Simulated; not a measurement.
CH₃Si, charge +1, triplet, at a GFN2-xTB geometry of the parent state (a state made from the parent by changing its charge; the spin is typed, not shown lowest); CAM-B3LYP/6-31G.

Input for the program:
Input:
```yaml
crystal:
  periodic: [false, false, false]
  atoms:
    - {symbol: C, position_ang: [1.17235399, -0.51759579, 0.06293167]}
    - {symbol: Si, position_ang: [-0.45520809, 0.16575315, -0.02265336]}
    - {symbol: H, position_ang: [2.03284901, 0.15627040, 0.05580559]}
    - {symbol: H, position_ang: [-1.16628321, 1.45656207, -0.11024969]}
    - {symbol: H, position_ang: [-1.52777651, -0.82780188, -0.00599886]}
basis:
  gaussian:
    orbitals: 6-31G
hamiltonian:
  xc: cam_b3lyp
total_charge: 1
magnetization: {spin_polarized: true, initial_magnetization: 2}
```

The log (banner, timings and long lists left out):

```
Functional definition: CAM-B3LYP
363 factors; integrals over basis functions are off by at most 2.7e-4 eV
162 factors; integrals over basis functions are off by at most 5.6e-6 eV
mean field evaluation 1: about -8944.0230 eV, gradient 2.4e1 eV
mean field evaluation 2: about -8943.3484 eV, gradient 2.6e1 eV
mean field evaluation 4: about -8947.8818 eV, gradient 5.8e-1 eV
mean field evaluation 8: about -8947.9551 eV, gradient 8.4e-2 eV
mean field evaluation 16: about -8947.9553 eV, gradient 5.7e-5 eV
mean field -8947.95534043 eV, -328.8312936188 hartree, gradient 5.8e-5 eV, S^2 2.003947; 0 other end points of the search recorded, 0 dependent functions left out
reference -8947.95543527 eV, -328.8312971042 hartree; 12, 10 occupied and 16, 18 virtual orbitals, 363 factors
Total energy: -8947.95543527 eV, -328.8312971042 hartree
```
